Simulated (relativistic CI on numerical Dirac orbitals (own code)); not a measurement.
**Electric-dipole transitions in Lr²⁵⁺**

These numbers are calculated, not measured: Dirac-Coulomb-Breit CI, KLI orbitals optimised for each configuration, QED by a radiative potential, unscaled Slater integrals (own radial code, finite nucleus).

CI space (outside the closed core [Kr] 4d10 4f14): 5s2 5p6 5d10, 5s2 5p6 5d9 5f, 5s2 5p6 5d9 6s, 5s2 5p6 5d9 5g, 5s2 5p5 5d10 5f, 5s2 5p6 5d9 6p, 5s2 5p5 5d10 5g, 5s2 5p6 5d9 6d, 5s 5p6 5d10 5f, 5s2 5p5 5d10 6s. Double excitations out of closed p, d and f shells are left out; levels of such configurations are missing from the list, as are those of other unlisted configurations, and high levels can miss mixing partners.

| λ vac (Å) | Lower | Upper | A (s⁻¹) | E lower (Ry) | E upper (Ry) |
| --- | --- | --- | --- | --- | --- |
| 37.550 | 5s2 5p6 5d10 1S_0 [1] | 5s2 5p5 5d10 6s 1P°_1 [63] | 1.98e+12 | 0.0000 | 24.2679 |
| 45.067 | 5s2 5p6 5d9 5f 3H°_4 [16] | 5s2 5p5 5d10 5f 3G_3 [86] | 2.60e+12 | 13.2481 | 33.4682 |
| 45.081 | 5s2 5p6 5d9 5f 1H°_5 [22] | 5s2 5p5 5d10 5f 3G_4 [91] | 2.52e+12 | 13.6699 | 33.8841 |
| 49.877 | 5s2 5p6 5d10 1S_0 [1] | 5s2 5p6 5d9 6p 1P°_1 [32] | 1.36e+12 | 0.0000 | 18.2702 |
| 55.033 | 5s2 5p6 5d10 1S_0 [1] | 5s2 5p6 5d9 6p 3D°_1 [29] | 3.38e+12 | 0.0000 | 16.5587 |
| 58.244 | 5s2 5p6 5d10 1S_0 [1] | 5s2 5p6 5d9 5f 1P°_1 [27] | 5.96e+12 | 0.0000 | 15.6455 |
| 69.024 | 5s2 5p6 5d9 5f 3P°_0 [2] | 5s2 5p5 5d10 5f 3D_1 [68] | 8.28e+11 | 11.4063 | 24.6084 |
| 69.672 | 5s2 5p6 5d9 5f 3P°_1 [3] | 5s2 5p5 5d10 5f 3F_2 [69] | 6.85e+11 | 11.5503 | 24.6297 |
| 69.786 | 5s2 5p6 5d9 5f 3P°_1 [3] | 5s2 5p5 5d10 5f 3D_1 [68] | 1.11e+12 | 11.5503 | 24.6084 |
| 70.930 | 5s2 5p6 5d9 5f 3D°_2 [5] | 5s2 5p5 5d10 5f 3F_2 [69] | 1.01e+12 | 11.7823 | 24.6297 |
| 71.160 | 5s2 5p6 5d9 5f 3D°_2 [5] | 5s2 5p5 5d10 5f 3F_3 [67] | 4.80e+11 | 11.7823 | 24.5883 |
| 71.587 | 5s2 5p6 5d9 5f 1D°_2 [11] | 5s2 5p5 5d10 5f 3D_3 [74] | 7.48e+11 | 12.0663 | 24.7959 |
| 71.877 | 5s2 5p6 5d9 5f 3H°_5 [4] | 5s2 5p6 5d9 5g 3H_4 [65] | 4.01e+11 | 11.7655 | 24.4437 |
| 71.977 | 5s2 5p6 5d9 5f 3F°_3 [7] | 5s2 5p5 5d10 5f 3F_3 [67] | 7.60e+11 | 11.9278 | 24.5883 |
| 72.190 | 5s2 5p6 5d9 5f 3G°_4 [8] | 5s2 5p5 5d10 5f 3F_3 [67] | 5.81e+11 | 11.9651 | 24.5883 |
| 72.374 | 5s2 5p6 5d9 5f 3H°_6 [10] | 5s2 5p5 5d10 5f 3G_5 [66] | 5.15e+11 | 11.9932 | 24.5843 |
| 72.622 | 5s2 5p6 5d9 5f 3F°_4 [12] | 5s2 5p5 5d10 5f 3F_4 [73] | 6.42e+11 | 12.2475 | 24.7957 |
| 72.809 | 5s2 5p6 5d9 5f 3F°_3 [7] | 5s2 5p6 5d9 5g 3H_4 [65] | 4.90e+11 | 11.9278 | 24.4437 |
| 73.026 | 5s2 5p6 5d9 5f 3G°_4 [8] | 5s2 5p6 5d9 5g 3H_4 [65] | 4.57e+11 | 11.9651 | 24.4437 |
| 73.171 | 5s2 5p6 5d9 5f 3G°_5 [13] | 5s2 5p5 5d10 5f 3F_4 [73] | 5.50e+11 | 12.3418 | 24.7957 |
| 73.552 | 5s2 5p6 5d9 5f 1F°_3 [14] | 5s2 5p5 5d10 5f 3D_3 [74] | 6.75e+11 | 12.4064 | 24.7959 |
| 73.553 | 5s2 5p6 5d9 5f 1F°_3 [14] | 5s2 5p5 5d10 5f 3F_4 [73] | 4.64e+11 | 12.4064 | 24.7957 |
| 73.866 | 5s2 5p6 5d9 5f 3F°_4 [12] | 5s2 5p5 5d10 5f 3G_5 [66] | 5.34e+11 | 12.2475 | 24.5843 |
| 74.111 | 5s2 5p6 5d9 6s 1D_2 [9] | 5s2 5p5 5d10 6s 1P°_1 [63] | 1.27e+12 | 11.9720 | 24.2679 |
| 74.255 | 5s2 5p6 5d9 6s 3D_3 [6] | 5s2 5p5 5d10 6s 3P°_2 [59] | 1.21e+12 | 11.8826 | 24.1548 |
| 74.310 | 5s2 5p6 5d9 5g 3I_7 [54] | 5s2 5p5 5d10 5g 3H°_6 [94] | 9.22e+11 | 23.9291 | 36.1921 |
| 74.388 | 5s2 5p6 5d9 5f 3H°_4 [16] | 5s2 5p6 5d9 5g 3I_5 [79] | 1.04e+12 | 13.2481 | 25.4983 |
| 74.434 | 5s2 5p6 5d9 5f 3G°_5 [13] | 5s2 5p5 5d10 5f 3G_5 [66] | 4.23e+11 | 12.3418 | 24.5843 |
| 74.498 | 5s2 5p6 5d9 5f 3G°_4 [8] | 5s2 5p6 5d9 5g 1H_5 [60] | 7.51e+11 | 11.9651 | 24.1972 |
| 74.582 | 5s2 5p6 5d9 5f 3H°_5 [4] | 5s2 5p6 5d9 5g 3I_6 [55] | 1.01e+12 | 11.7655 | 23.9839 |
| 74.652 | 5s2 5p6 5d9 5f 3G°_3 [21] | 5s2 5p6 5d9 5g 3H_4 [84] | 7.85e+11 | 13.6099 | 25.8168 |
| 76.264 | 5s2 5p6 5d9 5f 3G°_4 [24] | 5s2 5p6 5d9 5g 3H_5 [83] | 9.67e+11 | 13.8513 | 25.8001 |
| 76.288 | 5s2 5p6 5d9 5f 3H°_5 [4] | 5s2 5p5 5d10 5f 3G_4 [51] | 3.46e+11 | 11.7655 | 23.7107 |
| 76.347 | 5s2 5p6 5d9 5f 3H°_6 [10] | 5s2 5p6 5d9 5g 3I_7 [54] | 9.86e+11 | 11.9932 | 23.9291 |
| 76.566 | 5s2 5p6 5d9 5f 1H°_5 [22] | 5s2 5p6 5d9 5g 1I_6 [80] | 1.00e+12 | 13.6699 | 25.5716 |
| 76.628 | 5s2 5p6 5d9 5f 1F°_3 [23] | 5s2 5p6 5d9 5g 3G_4 [82] | 7.38e+11 | 13.8251 | 25.7172 |
| 76.659 | 5s2 5p6 5d9 5f 3G°_5 [13] | 5s2 5p6 5d9 5g 3H_6 [61] | 8.99e+11 | 12.3418 | 24.2290 |
| 77.232 | 5s2 5p6 5d9 5f 3H°_6 [10] | 5s2 5p5 5d10 5f 3G_5 [53] | 2.73e+11 | 11.9932 | 23.7923 |
| 84.197 | 5s2 5p6 5d9 5f 3H°_5 [4] | 5s2 5p6 5d9 6d 3G_4 [39] | 2.02e+11 | 11.7655 | 22.5885 |
| 117.47 | 5s2 5p6 5d9 6p 3F°_3 [26] | 5s2 5p6 5d9 6d 3G_4 [39] | 3.69e+11 | 14.8311 | 22.5885 |
| 140.27 | 5s2 5p6 5d9 6s 3D_3 [6] | 5s2 5p6 5d9 6p 3D°_3 [33] | 1.16e+11 | 11.8826 | 18.3790 |
| 143.97 | 5s2 5p6 5d9 6s 3D_3 [6] | 5s2 5p6 5d9 6p 3F°_4 [30] | 1.94e+11 | 11.8826 | 18.2120 |
| 144.23 | 5s2 5p6 5d9 6s 3D_2 [19] | 5s2 5p6 5d9 6p 3F°_3 [36] | 1.92e+11 | 13.4817 | 19.7998 |
| 184.42 | 5s2 5p6 5d9 6p 3F°_4 [30] | 5s2 5p6 5d9 6d 3G_5 [44] | 1.48e+11 | 18.2120 | 23.1534 |
| 184.55 | 5s2 5p6 5d9 6p 3F°_3 [36] | 5s2 5p6 5d9 6d 3G_4 [71] | 1.44e+11 | 19.7998 | 24.7375 |

Terms are leading LS components. Brackets give the number of a level in order of energy, since labels repeat. The list gives strong lines, with weight on those to low levels, without lines whose two gauges differ by over a factor of 2.5. Levels whose partners in the same complex of configurations lie outside the list can be far off, and so can their lines. Rates are taken at the computed energies, electric ones in the length gauge.

At this charge energies of transitions that change n are usually good to better than 1 %, and those within a shell (Δn = 0) to a few per cent.

LS names give the leading component of a level, which can be under half, so a name can repeat, a term be missing and a line seem to break the LS rules.

Cost: the calculation behind this took 0.69 s of wall time on one thread of Intel Xeon 6975P-C (Granite Rapids). The host was shared with other jobs, which can slow a run.
